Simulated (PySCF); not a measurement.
C2H8AlN (SMILES [CH3][Al]([CH3])[NH2]), singlet, geometry from GFN2-xTB (such geometries of metal compounds can be far from the true shape); PySCF with HF/6-31G*, IEF-PCM(tetrahydrofuran).

Here is a job for PySCF.
```python
from pyscf import gto, scf, solvent

mol = gto.M(
    atom='''
Al    0.015910   -0.004942    0.013508
C    -1.494496   -1.291044   -0.186234
H    -1.136631   -2.288103   -0.460280
H    -2.217545   -0.988907   -0.949058
H    -2.050732   -1.413704    0.747960
C     0.098305    1.752155   -0.925175
H     0.885914    1.772035   -1.684380
H     0.325429    2.565745   -0.229632
H    -0.835621    2.012933   -1.430927
N     1.366177   -0.451332    1.087058
H     2.177448    0.117969    1.293069
H     1.458818   -1.321068    1.596690
''',
    basis='6-31g*',
    charge=0,
    spin=0,
    verbose=4,
)

mf = scf.RHF(mol)
mf = mf.PCM()
mf.with_solvent.method = 'IEF-PCM'
mf.with_solvent.eps = 7.4257
mf.with_solvent.vdw_scale = 1.4
mf.kernel()
```

Question: Predict the main parts of the log of this PySCF run.

Answer: 
```
PySCF version 2.14.0

[INPUT] verbose = 4
[INPUT] num. atoms = 12
[INPUT] num. electrons = 40
[INPUT] charge = 0
[INPUT] spin (= nelec alpha-beta = 2S) = 0
[INPUT] symmetry False subgroup None
[INPUT] Mole.unit = angstrom
[INPUT] Symbol           X                Y                Z      unit          X                Y                Z       unit  Magmom
[INPUT]  1 Al     0.015910000000  -0.004942000000   0.013508000000 AA    0.030065542642  -0.009339026508   0.025526420491 Bohr   0.0
[INPUT]  2 C     -1.494496000000  -1.291044000000  -0.186234000000 AA   -2.824188134258  -2.439719574763  -0.351931255082 Bohr   0.0
[INPUT]  3 H     -1.136631000000  -2.288103000000  -0.460280000000 AA   -2.147921294691  -4.323888014796  -0.869803140615 Bohr   0.0
[INPUT]  4 H     -2.217545000000  -0.988907000000  -0.949058000000 AA   -4.190552718899  -1.868763392665  -1.793459696327 Bohr   0.0
[INPUT]  5 H     -2.050732000000  -1.413704000000   0.747960000000 AA   -3.875321834882  -2.671513381202   1.413439552130 Bohr   0.0
[INPUT]  6 C      0.098305000000   1.752155000000  -0.925175000000 AA    0.185769526675   3.311093077787  -1.748327367294 Bohr   0.0
[INPUT]  7 H      0.885914000000   1.772035000000  -1.684380000000 AA    1.674134829918   3.348660833144  -3.183016889695 Bohr   0.0
[INPUT]  8 H      0.325429000000   2.565745000000  -0.229632000000 AA    0.614971682991   4.848555355472  -0.433941589436 Bohr   0.0
[INPUT]  9 H     -0.835621000000   2.012933000000  -1.430927000000 AA   -1.579094833935   3.803892077099  -2.704060134246 Bohr   0.0
[INPUT] 10 N      1.366177000000  -0.451332000000   1.087058000000 AA    2.581700367680  -0.852893871252   2.054241901517 Bohr   0.0
[INPUT] 11 H      2.177448000000   0.117969000000   1.293069000000 AA    4.114780370482   0.222929101189   2.443546270165 Bohr   0.0
[INPUT] 12 H      1.458818000000  -1.321068000000   1.596690000000 AA    2.756766485586  -2.496456711927   3.017306805832 Bohr   0.0

nuclear repulsion = 152.440464465345
number of shells = 42
number of NR pGTOs = 164
number of NR cGTOs = 76
basis = 6-31g*
ecp = {}

******** <class 'pyscf.solvent._attach_solvent.PCMRHF'> ********
method = PCMRHF
initial guess = minao
damping factor = 0
level_shift factor = 0
DIIS = <class 'pyscf.scf.diis.CDIIS'>
diis_start_cycle = 1
diis_space = 8
diis_damp = 0
SCF conv_tol = 1e-09
SCF conv_tol_grad = None
SCF max_cycles = 50
direct_scf = True
direct_scf_tol = 1e-13
******** <class 'pyscf.solvent.pcm.PCM'> (In testing) ********

WARN: PCM is an experimental feature. It is still in testing.
Features and APIs may be changed in the future.

lebedev_order = 29 (302 grids per sphere)
eps = 7.4257
frozen = False
Set gradient conv threshold to 3.16228e-05
Initial guess from minao.
PCM E_diel = -9.02030183695777e-05
Solvent Energy = -9.02030183695777e-05
init E= -376.77452851174
  HOMO = -0.281846896082972  LUMO = 0.0433065994273791  gap/eV = 8.84788
PCM E_diel = -0.00243031608489832
Solvent Energy = -0.00243031608489832
cycle= 1 E= -376.741187610789  delta_E= 0.0333  |g|= 0.361  |ddm|= 2.63
  HOMO = -0.343800990691551  LUMO = 0.120415023498314  gap/eV = 12.63196
PCM E_diel = -0.00221394062752038
Solvent Energy = -0.00221394062752038
cycle= 2 E= -376.781386959721  delta_E= -0.0402  |g|= 0.14  |ddm|= 0.419
  HOMO = -0.381268151295736  LUMO = 0.114588498927613  gap/eV = 13.49295
PCM E_diel = -0.00237569757452884
Solvent Energy = -0.00237569757452884
cycle= 3 E= -376.786636335986  delta_E= -0.00525  |g|= 0.0515  |ddm|= 0.146
  HOMO = -0.381183382279884  LUMO = 0.117113245209377  gap/eV = 13.55934
PCM E_diel = -0.00237661042769513
Solvent Energy = -0.00237661042769513
cycle= 4 E= -376.787508352437  delta_E= -0.000872  |g|= 0.00603  |ddm|= 0.0665
  HOMO = -0.381110569423175  LUMO = 0.117608637227176  gap/eV = 13.57084
PCM E_diel = -0.00239266090700377
Solvent Energy = -0.00239266090700377
cycle= 5 E= -376.787527291476  delta_E= -1.89e-05  |g|= 0.00187  |ddm|= 0.0108
  HOMO = -0.381445380214947  LUMO = 0.117477094976997  gap/eV = 13.57637
PCM E_diel = -0.00239813982405888
Solvent Energy = -0.00239813982405888
cycle= 6 E= -376.787529409986  delta_E= -2.12e-06  |g|= 0.000557  |ddm|= 0.0042
  HOMO = -0.381482879673818  LUMO = 0.117462334726456  gap/eV = 13.57699
PCM E_diel = -0.00239982675304543
Solvent Energy = -0.00239982675304543
cycle= 7 E= -376.7875296008  delta_E= -1.91e-07  |g|= 0.000145  |ddm|= 0.00115
  HOMO = -0.38147966598056  LUMO = 0.117471083932203  gap/eV = 13.57714
PCM E_diel = -0.00240064502949685
Solvent Energy = -0.00240064502949685
cycle= 8 E= -376.787529619252  delta_E= -1.85e-08  |g|= 2.39e-05  |ddm|= 0.000398
  HOMO = -0.381477696800787  LUMO = 0.117470377238006  gap/eV = 13.57707
PCM E_diel = -0.00240075989047692
Solvent Energy = -0.00240075989047692
cycle= 9 E= -376.787529619825  delta_E= -5.73e-10  |g|= 6.5e-06  |ddm|= 6.94e-05
  HOMO = -0.381477317798027  LUMO = 0.117470694194796  gap/eV = 13.57707
PCM E_diel = -0.00240077756923877
Solvent Energy = -0.00240077756923877
Extra cycle  E= -376.787529619859  delta_E= -3.37e-11  |g|= 2.87e-06  |ddm|= 1.19e-05
converged SCF energy = -376.787529619859
```
